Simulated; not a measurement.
Values are calculated unless marked as measured or tabulated.
Np LXXXI, configuration [Ne] 3s2 3p1.

Level of theory: scalar-relativistic Kohn-Sham, r2SCAN, spin-polarised, spherical densities, finite nucleus; open shells are filled with parallel spins first (spin-orbit coupling, left out, can overturn this in heavy ions); meta-GGA in the generalised Kohn-Sham scheme; Fermi nuclear charge, rms radius 5.7436 fm (a radial shooting solver on a logarithmic mesh with Libxc functionals).

Energy parts (eV):
total: -540958.80
kinetic: 673484.35
electron-nucleus: -1246256.20
Hartree: 37355.65
exchange-correlation: -5542.60

Orbitals (lengths in bohr, moments of r in powers of bohr; r(max) is where P^2 peaks; r(90%) holds 90 % of the orbital's charge):
orbital,occ.,eigenvalue (eV),<1/r>,r(90%),r(max)
1s up,1,-127029.8,125.0,0.0249,0.007968
1s down,1,-127021.4,125.0,0.0249,0.007968
2s up,1,-29912.90,29.85,0.0870,0.04723
2s down,1,-29909.06,29.85,0.0870,0.04723
2p up,3,-26092.16,24.79,0.0847,0.04036
2p down,3,-26085.11,24.79,0.0847,0.04037
3s up,1,-12145.39,11.85,0.198,0.1286
3s down,1,-12116.73,11.85,0.198,0.1286
3p up,1,-11038.47,10.43,0.203,0.1296
3p down,0,-11010.79,10.43,0.203,0.1295
3d up,0,-10305.79,9.673,0.185,0.1035
3d down,0,-10284.22,9.682,0.185,0.1034
4s up,0,-6427.480,6.247,0.358,0.2559
4s down,0,-6396.563,6.304,0.356,0.2547

The highest occupied level is 3p up at -11038.5 eV. For comparison, the ionisation energy in NIST's Atomic Spectra Database is 11930 eV (theoretical). In exact Kohn-Sham theory the highest level is minus the ionisation energy; the functional's error, spin-orbit coupling or QED terms that a run lacks, the filling of open shells and the uncertainty of a tabulated value can all part the two. Spin moment in Bohr magnetons: 1.

Time and hardware: the run behind this took 0.15 s of wall time on one thread (processor not recorded).
